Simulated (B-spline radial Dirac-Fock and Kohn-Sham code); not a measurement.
Bh⁶⁶⁺: eigenvalues, ΔSCF and the reference

System: the Bh⁶⁶⁺ ion, configuration [Kr] 4d5 (predicted ground configuration).

The density-functional columns are spherical, spin-unpolarised Dirac-Kohn-Sham results without Breit or QED terms: −ε is minus the orbital energy of the initial state and ΔSCF the difference of two total energies. The reference in the last column comes from Dirac-Fock (average of configuration) total-energy differences with a finite nucleus, the Breit interaction including its frequency dependence, and self-energy and vacuum-polarisation corrections. All numbers are from a B-spline atomic structure program, in eV; a selection of levels is shown. For the 1s level of heavy atoms much of the gap between ΔSCF and the reference is the Breit and QED part, -1276.5 eV here; for other levels the error of the functional can be larger.

| level | LDA −ε | LDA ΔSCF | Dirac-Fock |
| --- | --- | --- | --- |
| K | 173161.7 | 174218.4 | 172918.0 |
| L1 | 37629.2 | 37870.9 | 37840.1 |
| L2 | 36705.0 | 37018.3 | 36801.3 |
| L3 | 28314.2 | 28539.6 | 28508.7 |
| M1 | 12777.7 | 12873.5 | 12935.4 |
| M2 | 12346.1 | 12449.3 | 12467.1 |
| M3 | 10287.2 | 10373.9 | 10412.5 |
| M4 | 9627.6 | 9728.7 | 9720.7 |
| M5 | 9251.6 | 9348.0 | 9350.0 |
| N1 | 5945.6 | 5995.2 | 6014.8 |
| N2 | 5746.8 | 5797.6 | 5791.4 |
| N3 | 5053.0 | 5097.8 | 5103.6 |
| N4,5 | 4678.7 | 4725.1 | 4718.0 |

Values without a named source are computed, but for edge energies of neutral atoms, which are taken from tables.
